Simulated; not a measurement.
C₃H₉Ga⁻, that is GaH2(iPr) with one electron more. Total charge -1; doublet. Geometry PBE0-D4/def2-SVP, that of the neutral singlet; atoms count from 1.

```csv
atom,x (Å),y (Å),z (Å)
Ga1,0.084,1.865,0.221
H2,-0.927,3.065,0.064
H3,1.600,2.173,0.551
C4,-0.456,-0.036,-0.014
C5,-0.008,-0.890,1.170
C6,0.117,-0.569,-1.329
H7,-1.558,-0.064,-0.077
H8,-0.461,-0.565,2.121
H9,1.087,-0.862,1.301
H10,-0.288,-1.949,1.025
H11,-0.164,-1.627,-1.483
H12,-0.245,-0.011,-2.208
H13,1.219,-0.529,-1.341
```

The highest occupied level of the charge -1 doublet lies above zero (up to 1.61 eV). Energy differences put its binding near zero (-0.02 eV; vertical, to the charge 0 singlet, at PBE0-D4/def2-TZVPD), which leaves it undecided.

Estimate the Mulliken populations from the PBE0/def2-TZVPD orbitals of the program.


```json
{"atom": "Ga1", "charge (e)": "-0.42", "spin (α − β)": "0.88"}
{"atom": "H2", "charge (e)": "-0.19", "spin (α − β)": "-0.06"}
{"atom": "H3", "charge (e)": "-0.15", "spin (α − β)": "-0.02"}
{"atom": "C4", "charge (e)": "0.53", "spin (α − β)": "0.07"}
{"atom": "C5", "charge (e)": "-1.23", "spin (α − β)": "0.21"}
{"atom": "C6", "charge (e)": "-1.37", "spin (α − β)": "0.32"}
{"atom": "H7", "charge (e)": "0.07", "spin (α − β)": "0.04"}
{"atom": "H8", "charge (e)": "0.43", "spin (α − β)": "-0.25"}
{"atom": "H9", "charge (e)": "0.21", "spin (α − β)": "0.04"}
{"atom": "H10", "charge (e)": "0.22", "spin (α − β)": "0.00"}
{"atom": "H11", "charge (e)": "0.24", "spin (α − β)": "-0.01"}
{"atom": "H12", "charge (e)": "0.44", "spin (α − β)": "-0.25"}
{"atom": "H13", "charge (e)": "0.23", "spin (α − β)": "0.02"}
```
Mulliken values and Mayer orders depend strongly on the basis. With diffuse functions, as here, like atoms can get unlike values, and bond orders can come out too low or too high.

Where does the spin sit?

Summed by element: Ga 0.88, H -0.48, C 0.59, of 1 unpaired in all. Largest on single atoms: Ga1 0.88, C6 0.32, H8 -0.25.

And the Mayer bond orders between bonded heavy atoms (over 0.3)?

Ga1–C4 1.01 (1.99 Å); C4–C5 0.85 (1.53 Å); C4–C6 0.88 (1.53 Å). Values over 0.3 also appear between atoms too far apart for a bond (Ga1–C5 0.47 at 2.91 Å; Ga1–C6 0.64 at 2.89 Å; C5–C6 0.41 at 2.52 Å); they arise where an orbital or an unpaired electron spreads over both atoms.
